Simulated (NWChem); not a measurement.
```json
[
 {"": "A", "SMILES": "[O]=[Zr]", "formula": "ZrO", "geometry optimised at": "PBE0/def2-SVP"},
 {"": "B", "SMILES": "[GaH3]", "formula": "GaH3", "geometry optimised at": "PBE-D3(BJ)/def2-SVP"},
 {"": "C", "SMILES": "[BeH2]", "formula": "BeH2", "geometry optimised at": "PBE0/def2-SVP"},
 {"": "D", "SMILES": "B(B=O)=O", "formula": "B2O2", "geometry optimised at": "PBE0/def2-SVP"}
]
```

Rank by lowest singlet excitation energy, lowest first, as NWChem gives it at PBE/def2-SVP, TDA; def2 core potentials past Kr. Flexible species stand in one conformer each, which need not be the lowest.

A (0.61 eV), B (4.83 eV), C (5.95 eV), D (6.24 eV)
